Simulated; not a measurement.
Reactions of `B[NH][AlH][Cl]`.

Isolated molecules relaxed with PBE0-D4/def2-TZVP; ΔE leaves out vibrations. CCSD(T)/CBS adds triple-zeta CCSD(T) − MP2 to the extrapolated MP2 energy (def2 sets, frozen cores). This one scheme is used for every species. Each species was taken in one conformer, which may not be the lowest. Close contacts that the SMILES don't draw, and that count in the energies: H···Al 1.99 Å in `B[NH][AlH][Cl]`; H···B 1.34 Å in `BB[SiH2]O`; Al···Cl 2.46 Å in `Cl[CH2][AlH][Cl]`.

```csv
reaction,CCSD/CBS(def2) (kJ/mol)
`B[NH][AlH][Cl]` + `O[SiH]([SiH3])Cl` → `BO[SiH]([SiH3])Cl` + `[NH2][AlH][Cl]`,-15
`B[NH][AlH][Cl]` + `CN(C)[SiH3]` → `BN(C)C` + `[SiH3][NH][AlH][Cl]`,-51
`B[NH][AlH][Cl]` + `[AlH2][SiH2]P` → `P[SiH2][AlH][Cl]` + `B[NH][AlH2]`,-13
`B[NH][AlH][Cl]` + `CB[SiH2]O` → `BB[SiH2]O` + `C[NH][AlH][Cl]`,190
`B[NH][AlH][Cl]` + `BCCl` → `Cl[CH2][AlH][Cl]` + `BNB`,-32
`B[NH][AlH][Cl]` + `N=C=O` → `O=C=[N][AlH][Cl]` + `BN`,-75
`B[NH][AlH][Cl]` + `C=NC` → `B/C=N/C` + `[NH2][AlH][Cl]`,113
```

Question: Give the CCSD(T)/CBS values in the same order. (Best estimate.)

Answer: Computed: -11, -49, -12, 180, -33, -70, 116 kJ/mol.

Largest T1 diagnostic: 0.018, for `N=C=O`.

Wall times of runs on species here (4 to 13 atoms): PBE0-D4/def2-TZVP relaxation (21 runs), 3.3 to 74 s each; PBE0-D4/def2-TZVP vibrational analysis (20 runs), 9 s to 5 min each. They ran on 2 to 4 threads of various AMD EPYC, Arm Neoverse and Intel Xeon processors (where recorded). Some hosts were shared, so the times are rough. The program was a development build.
